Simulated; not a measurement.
All-electron atom: Pa V in [Xe] 4f14 5d10 5f1 6s1.75 6p6 6d0.25 (fractional occupations, a model configuration). Calculated with a radial shooting solver on a logarithmic mesh with Libxc functionals: scalar-relativistic Kohn-Sham, SCAN, spin-polarised, spherical densities, finite nucleus; open shells are filled with parallel spins first (spin-orbit coupling, left out, can overturn this in heavy ions); meta-GGA in the generalised Kohn-Sham scheme; Fermi nuclear charge, rms radius 5.6995 fm.

X-ray form factor f0, the Fourier transform of the density (f0(0) = 87):

sin(theta)/lambda (1/angstrom),f0 (electrons)
0.05,86.127
0.1,83.687
0.15,80.132
0.2,76.012
0.25,71.793
0.3,67.773
0.4,60.726
0.5,54.841
0.6,49.738
0.8,41.294
1,34.861
1.25,28.698
1.5,23.830
2,17.318

Cost: the run behind this took 0.37 s on one thread (processor not recorded).
